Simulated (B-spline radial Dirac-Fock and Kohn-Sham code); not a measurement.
# Auger decay of the M2 hole in Fm

System: the Fm atom in the configuration 1s2 2s2 2p6 3s2 3p6 3d10 4s2 4p6 4d10 4f14 5s2 5p6 5d10 5f12 6s2 6p6 7s2.

Method: independent-particle rates on relativistic LDA orbitals of the hole state (multipoles up to L = 3, Coulomb Auger matrix elements, transition energies from Dirac-Fock). Computed with a radial atomic solver. Kinetic energies are configuration averages from the vacuum level; the two-hole energies are estimated from single-hole states.

| transition | kinetic energy (eV) | width (meV) | share (%) |
| --- | --- | --- | --- |
| M2-M4N1 | 16.90 | 828 | 5.0 |
| M2-M4N2 | 216.1 | 856 | 5.2 |
| M2-M3N5 | 317.3 | 334 | 2.0 |
| M2-M5N2 | 475.8 | 964 | 5.8 |
| M2-M4N3 | 597.0 | 432 | 2.6 |
| M2-M3N6 | – | 463 | 2.8 |
| M2-M3N7 | – | 355 | 2.1 |
| M2-M4N5 | 976.0 | 538 | 3.2 |
| M2-M4N6 | – | 2680 | 16.2 |
| M2-M4N7 | – | 4250 | 25.7 |

A dash stands for an energy that rests on an unreliable hole state.

Coster-Kronig rates are the weakest part of this model and often come out 1.5 to 2.5 times too large. The listed channels hold 71 % of the non-radiative rate. Summed by principal shells, of 16.6 eV in all: MMN 76.7 %, MMO 10.7 %, MNN 8.5 %, MNO 2.7 %, MMP 0.8 %, MNP 0.3 %.
